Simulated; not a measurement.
Reactions of CH₆GeO (`O[CH2][GeH3]`).

Calculated with an electronic-structure code (gas phase, PBE0-D4/def2-TZVP geometries, no zero-point term in ΔE). CCSD(T)/CBS is the MP2 limit (def2-TZVPP, def2-QZVPP) plus CCSD(T) − MP2 in def2-TZVPP, frozen cores. This one scheme is used for every species. Functionals use def2-TZVPP. B3LYP here is the variant with VWN-RPA as its local correlation; programs differ in this. Triplets are unrestricted, without spin–orbit coupling. For Ge outer-core shells are correlated without core-valence functions, which leaves a few kJ/mol of doubt a bond. Scalar relativity is left out up to krypton. One conformer a species, not always the lowest.

```tsv
reaction	B3LYP-D4 (kJ/mol)	PBE-D4 (kJ/mol)
`O[CH2][GeH3]` + `CC(O)=S` → `CC(=S)[O][GeH3]` + CH₃OH	-27	-17
`O[CH2][GeH3]` + `CC(C)C#N` → `C[CH]([GeH3])C#N` + `CCO`	-19	-20
`O[CH2][GeH3]` + `[SiH3]S` → `[SiH3][S][GeH3]` + CH₃OH	-79	-78
`O[CH2][GeH3]` + `[CH3][AlH][SH]` → `[CH3][AlH][S][GeH3]` + CH₃OH	-77	-75
`O[CH2][GeH3]` + CH₃SH → `C[S][GeH3]` + CH₃OH	-72	-72
`O[CH2][GeH3]` → `[CH2]` (triplet) + `[OH][GeH3]`	328	347
`O[CH2][GeH3]` + `OC#C[SiH3]` → `[SiH3]C#C[O][GeH3]` + CH₃OH	-74	-64
```

Problem. Give the CCSD(T)/CBS values in the same order. (Estimate.)

Solution. The calculation gave: -23, -18, -78, -76, -70, 334, -68 kJ/mol.

Largest T1 diagnostic: 0.017, for `CC(O)=S`.

Wall-clock times of runs on species here (3 to 12 atoms): PBE-D4/def2-TZVPP single point (17 runs), 0.4 to 12 s each; PBE0-D4/def2-TZVP vibrational analysis (15 runs), 1.9 s to 4.2 min each. They ran on 2 to 4 threads of various AMD EPYC, Arm Neoverse and Intel Xeon processors (where recorded). Some hosts were shared with other jobs. The program was a development build.
